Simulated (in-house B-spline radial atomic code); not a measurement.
Ionisation energies along the 9-electron series, configuration 1s2 2s2 2p1/2(2) 2p3/2(3), as differences of self-consistent energies. Dirac energy differences include first-order Breit, QED and recoil terms. NIST's values go from ground level to ground level; the uncertainty of those that are theory runs from under 0.1 % in few-electron ions to several per cent in heavy many-electron ones. Computed with a B-spline radial code for spherical atoms: Dirac-Hartree-Fock, jj configuration that fills j = l - 1/2 first, finite nuclei.

A number in brackets counts the electrons of a j subshell.

| ion | configuration after | ionisation energy (eV) | IE/(q+1)² (eV) | -ε less Coulomb ΔSCF (eV) | Breit and QED recoil part (eV) | tabulated value (eV) | tabulated kind | computed minus tabulated (eV) |
| --- | --- | --- | --- | --- | --- | --- | --- | --- |
| Pa82+ | [He] 2s2 2p1/2(2) 2p3/2(2) | 25090.8 | 3.6422 | 2.6133 | -45.173 | 25080 | tabulated theory | 11 |
| U83+ | [He] 2s2 2p1/2(2) 2p3/2(2) | 25697.2 | 3.6419 | 2.6129 | -46.789 | 25680 | tabulated theory | 17 |
| Np84+ | [He] 2s2 2p1/2(2) 2p3/2(2) | 26311.2 | 3.6417 | 2.6122 | -48.443 | 26300 | tabulated theory | 11 |
| Pu85+ | [He] 2s2 2p1/2(2) 2p3/2(2) | 26933.0 | 3.6416 | 2.6115 | -50.136 | 26920 | tabulated theory | 13 |
| Am86+ | [He] 2s2 2p1/2(2) 2p3/2(2) | ? | ? | ? | ? | ? | tabulated theory | ? |
| Cm87+ | [He] 2s2 2p1/2(2) 2p3/2(2) | 28200.0 | 3.6415 | 2.6094 | -53.636 | 28180 | tabulated theory | 20 |
| Bk88+ | [He] 2s2 2p1/2(2) 2p3/2(2) | 28845.2 | 3.6416 | 2.6081 | -55.446 | 28800 | tabulated theory | 45 |
| Cf89+ | [He] 2s2 2p1/2(2) 2p3/2(2) | 29498.3 | 3.6418 | 2.6065 | -57.295 | 29500 | tabulated theory | -2 |
| Es90+ | [He] 2s2 2p1/2(2) 2p3/2(2) | 30159.2 | 3.642 | 2.6048 | -59.185 | 30100 | tabulated theory | 59 |
| Fm91+ | [He] 2s2 2p1/2(2) 2p3/2(2) | ? | ? | ? | ? | ? | tabulated theory | ? |
| Md92+ | [He] 2s2 2p1/2(2) 2p3/2(2) | 31504.8 | 3.6426 | 2.6005 | -63.086 | 31500 | tabulated theory | 5 |
| No93+ | [He] 2s2 2p1/2(2) 2p3/2(2) | 32189.5 | 3.643 | 2.598 | -65.098 | 32200 | tabulated theory | -10 |
| Lr94+ | [He] 2s2 2p1/2(2) 2p3/2(2) | 32882.3 | 3.6435 | 2.5953 | -67.151 | 32900 | tabulated theory | -18 |
| Rf95+ | [He] 2s2 2p1/2(2) 2p3/2(2) | 33583.0 | 3.644 | 2.5922 | -69.246 | 33600 | tabulated theory | -17 |
| Db96+ | [He] 2s2 2p1/2(2) 2p3/2(2) | 34291.7 | 3.6446 | 2.5888 | -71.383 | 34300 | tabulated theory | -8 |
| Sg97+ | [He] 2s2 2p1/2(2) 2p3/2(2) | 35008.5 | 3.6452 | 2.5851 | -73.562 | 35000 | tabulated theory | 8 |
| Bh98+ | [He] 2s2 2p1/2(2) 2p3/2(2) | 35733.4 | 3.6459 | 2.581 | -75.782 | 35700 | tabulated theory | 33 |
| Hs99+ | [He] 2s2 2p1/2(2) 2p3/2(2) | ? | ? | ? | ? | ? | tabulated theory | ? |
| Mt100+ | [He] 2s2 2p1/2(2) 2p3/2(2) | 37207.5 | 3.6474 | 2.5718 | -80.354 | 37200 | tabulated theory | 8 |
| Ds101+ | [He] 2s2 2p1/2(2) 2p3/2(2) | 37956.9 | 3.6483 | 2.5666 | -82.703 | 37900 | tabulated theory | 57 |

(1) Fill in the row of Am86+.

(2) Fill in the row of Fm91+.

(3) Fill in the row of Hs99+.

## Answers

(1) ionisation energy (eV): 27562.6; IE/(q+1)² (eV): 3.6415; -ε less Coulomb ΔSCF (eV): 2.6106; Breit and QED recoil part (eV): -51.867; tabulated value (eV): 27550; computed minus tabulated (eV): 13.

(2) ionisation energy (eV): 30828.1; IE/(q+1)² (eV): 3.6423; -ε less Coulomb ΔSCF (eV): 2.6028; Breit and QED recoil part (eV): -61.115; tabulated value (eV): 30800; computed minus tabulated (eV): 28.

(3) ionisation energy (eV): 36466.4; IE/(q+1)² (eV): 3.6466; -ε less Coulomb ΔSCF (eV): 2.5765; Breit and QED recoil part (eV): -78.046; tabulated value (eV): 36400; computed minus tabulated (eV): 66.

Run times: 40 timed runs behind this needed 0.12 to 0.28 s of wall time each (median 0.18 s), on one thread (processor not recorded).
